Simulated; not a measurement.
Someone proposes this structure and relaxes it. [SbCl2]+, multiplicity 1.

```xyz
3

Sb     0.6072    -0.0393     0.7834
Cl     1.0424     0.3036    -1.4895
Cl    -1.6495    -0.2643     0.7061
```
Charge +1, spin multiplicity 1.

The numbers are results of B3LYP (VWN5)/def2-TZVP with def2 ECPs, unrestricted as run, not measurements.

After 3 energy evaluations the energy has fallen by 0.76 kcal/mol and the intended bonds are there, in a shape that is bent, 101°. The end point (C2v): minimum.

Final geometry:
Bonds (Å): Sb1–Cl2 2.276, Sb1–Cl3 2.276; angles (°): Cl2–Sb1–Cl3 100.7.

No other multiplicity that converged ends lower. At the end point <S²> = 0.00. Spin–orbit coupling is left out, which matters for heavy atoms. Bonds are judged by distance (1.2 times the sum of covalent radii, 1.32 for bridging hydrogen, 1.5 where pieces are held stiffly; atoms across a flat four-ring of two O, N, S or halogen bridges, and doubly bridged s-block atoms, are not joined).
